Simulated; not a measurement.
# CH4FNSi+: structure from calculated spectroscopic constants

These gas-phase data were calculated for one isomer of CH4FNSi+ at PBE0-D3(BJ)/pcseg-1 (harmonic, unscaled wavenumbers; equilibrium rotational constants with average atomic masses):

```
rotational constants            : 12.9, 3.958, 3.037 GHz
all wavenumbers above 1500 cm⁻¹ : 3634, 3519, 3193, 2377, 1678, 1508
```

Candidates:

(1) the doublet with the links of `C=[NH+][SiH]F`
(2) the doublet with the links of `[CH2][Si](=[NH2+])F`
(3) the doublet with the links of `[NH2+]=C[SiH]F`

Problem. Which candidate do the data belong to?

Solution. Candidate (3). The band at 2377 cm⁻¹ lies where the Si–H stretch is expected; (2) has no mode between 2000 and 2380 cm⁻¹. 1 mode lies between 2750 and 3290 cm⁻¹, one for each C–H bond, while (1) has 2.

The same quantities for all candidates:

|  | rotational constants (GHz) | wavenumbers above 1500 cm⁻¹ | E above the lowest, PBE0-D3(BJ)/pcseg-1 (kcal/mol) |
| --- | --- | --- | --- |
| (1) | 18.3, 3.369, 2.947 | 3464, 3284, 3160, 2266, 1699 | 6.7 |
| (2) | 7.359, 6.464, 3.441 | 3635, 3536, 3287, 3166, 1537 | 0.0 |
| (3) | 12.9, 3.958, 3.037 | 3634, 3519, 3193, 2377, 1678, 1508 | 8.3 |

Each candidate is one conformer. Open shells are spin-unrestricted. Programs: an electronic-structure code.

Time and hardware: 7 timed runs behind this (inputs of 8 atoms) took 12 to 36 s of wall time each (median 22 s), on 2 threads of Intel Xeon 6975P-C (Granite Rapids). Launch command: `dft run input.yaml --threads 2 --pin off --max-ram 4350MiB --events-out events.jsonl --progress --plain --runs-dir runs`. The hosts were shared with other jobs. The program was a development build.
